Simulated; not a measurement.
Problem. The mean radii <r> (bohr) of the occupied orbitals of an atom or ion are listed with their occupations. All-electron calculation, scalar-relativistic Kohn-Sham, r2SCAN, spin-polarised, spherical densities, finite nucleus; meta-GGA in the generalised Kohn-Sham scheme; Fermi nuclear charge, rms radius of each element as measured or else 0.836 A^(1/3) + 0.57 fm. Program: a radial shooting solver on a logarithmic mesh with Libxc functionals.

orbital  occ.      <r>
1s up       1  0.01529
1s down     1  0.01529
2s up       1  0.06430
2s down     1  0.06430
2p up       3  0.05883
2p down     3  0.05883
3s up       1   0.1658
3s down     1   0.1658
3p up       3   0.1684
3p down     3   0.1684
3d up       5   0.1529
3d down     5   0.1529
4s up       1   0.3632
4s down     1   0.3632
4p up       3   0.3880
4p down     3   0.3880
4d up       5   0.4062
4d down     5   0.4062
4f up       7   0.4178
4f down     7   0.4177
5s up       1   0.7908
5s down     1   0.7912
5p up       3   0.8958
5p down     3   0.8956
5d up       5    1.119
5d down     5    1.110
6s up       1    1.886
6s down     1    1.849
6p up       2    2.304
5f up       1    3.743

Name the element and its charge. Open shells, if any, are filled with parallel spins first.

Solution. Z = 85, astatine, charge +2: At2+ in [Hg] 6p2 5f1. The 1s radius gives Z: for a bare nucleus <r> = (2 gamma + 1)/(2Z) with gamma = sqrt(1 - (Z/c)^2), 0.01511 bohr for Z = 85, and screening makes it slightly larger (0.01529 here). The occupations add up to 83, and the charge is Z minus that.

Cost: the calculation behind this needed 0.21 s of wall time on one thread (processor not recorded).
